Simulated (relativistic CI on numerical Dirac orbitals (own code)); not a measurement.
One change at a time: Cf LXXXVIII

Base calculation: Dirac-Coulomb-Breit CI, KLI orbitals optimised for each configuration, model QED, unscaled Slater integrals.

Configurations in the expansion (outside the closed core [Ne]): 3s, 3p, 3d, 4s, 4p, 4d, 4f, 5s, 5p, 5d, 5f, 5g, 6s, 6p, 6d, 7s, 7p. Levels of other configurations are missing.

Variants: (1) QED terms removed. Shifts of the energy above 3s 2S_1/2, in eV, for the lowest level and the first level of each name with at least 55 % of one term (blank where a level changes its place among those of its configuration and J or its character, or is not in the variant):

| Level | Base | Δ(1) |
| --- | --- | --- |
| 3s 2S_1/2 | 0.00 | 0.00 |
| 3p 2P°_1/2 | 255.15 | +12.88 |
| 3p 2P°_3/2 | 1744.42 | +12.73 |
| 3d 2D_3/2 | 2008.67 | +16.17 |
| 3d 2D_5/2 | 2315.07 | +15.51 |
| 4s 2S_1/2 | 6594.67 | +9.53 |
| 4p 2P°_1/2 | 6698.43 | +14.74 |
| 4p 2P°_3/2 | 7307.54 | +14.61 |
| 4d 2D_3/2 | 7407.45 | +15.98 |
| 4d 2D_5/2 | 7539.83 | +15.72 |
| 4f 2F°_5/2 | 7588.18 | +16.05 |
| 4f 2F°_7/2 | 7646.78 | +15.90 |
| 5s 2S_1/2 | 9498.63 | +12.78 |
| 5p 2P°_1/2 | 9550.08 | +15.35 |

At this charge energies of transitions that change n are usually good to better than 1 %, and those within a shell (Δn = 0) to a few per cent.

Ionisation energy from the two ground configurations alone: base 14279.4 eV; QED terms removed 14295.4 eV. The NIST ASD value (theoretical) is 14280 eV.

Of two timed runs behind this, the shorter took 0.31 s of wall time and the longer 0.98 s, on one thread (processor not recorded).
